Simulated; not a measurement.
Geometry optimisation, RKS r2SCAN/STO-3G.

The input (input.yaml):

```yaml
crystal:
  periodic: [false, false, false]
  atoms:
    - { symbol: B, position_ang: [-0.4735, 1.4966, 0.7481] }
    - { symbol: O, position_ang: [-0.8139, 0.5538, -0.3056] }
    - { symbol: Si, position_ang: [0.2236, -0.7564, -0.0147] }
    - { symbol: S, position_ang: [0.012, -2.27, -1.4826] }
    - { symbol: H, position_ang: [-1.1289, 1.5212, 1.7316] }
    - { symbol: H, position_ang: [0.2763, 2.4072, 0.5417] }
    - { symbol: H, position_ang: [1.6817, -0.3027, -0.0758] }
    - { symbol: H, position_ang: [0.0323, -1.3088, 1.3251] }
    - { symbol: H, position_ang: [0.2789, -1.3871, -2.4848] }
basis:
  gaussian: { orbitals: STO-3G }
hamiltonian:
  xc: r2scan
relax:
  f_tol: 0.02
  max_steps: 40
```

Command:

```bash
$ dft run input.yaml --threads 1 --pin off --max-ram 2048MiB --backend cpu --events-out ev --progress --plain --runs-dir out
```

Problem. Where does it end, and by what steps?

Solution. The run ended unconverged. The force dipped under the threshold on the way, but the program's further checks kept it going. Limits of this set-up: minimal basis. After 39 steps the energy has fallen by 1.205 eV; H6 moved furthest, 1.56 Å.

| step | energy less start (eV) | largest force component (eV/Å) | accepted |
| --- | --- | --- | --- |
| 0 | 0.0000 | 2.516 | yes |
| 2 | -0.3232 | 1.370 | yes |
| 4 | -0.5677 | 0.755 | yes |
| 6 | -0.7562 | 0.585 | yes |
| 8 | -1.0330 | 0.904 | yes |
| 10 | -1.1186 | 1.093 | no |
| 12 | -1.1749 | 0.218 | yes |
| 14 | -1.1814 | 0.139 | yes |
| 16 | -1.1824 | 0.036 | yes |
| 18 | -1.1815 | 0.349 | no |
| 20 | -1.1843 | 0.179 | yes |
| 22 | -1.1863 | 0.067 | yes |
| 24 | -1.1891 | 0.061 | yes |
| 26 | -1.1906 | 0.050 | yes |
| 28 | -1.1914 | 0.056 | yes |
| 30 | -1.1938 | 0.032 | yes |
| 32 | -1.1961 | 0.169 | yes |
| 34 | -1.1962 | 0.299 | no |
| 36 | -1.2025 | 0.027 | yes |
| 38 | -1.2028 | 0.073 | yes |
| 39 | -1.2045 | 0.080 | yes |

```xyz
9
Properties=species:S:1:pos:R:3
B -0.687 1.413 0.468
O -0.405 0.264 1.097
Si 0.507 -0.994 0.313
S -0.235 -1.506 -1.600
H -1.274 2.231 1.081
H -0.359 1.633 -0.648
H 1.888 -0.540 0.289
H 0.365 -2.146 1.178
H 0.289 -0.401 -2.195
```

The run took 2 min on 1 thread of Arm Neoverse V1, on a shared host, peak memory 0.16 GiB.
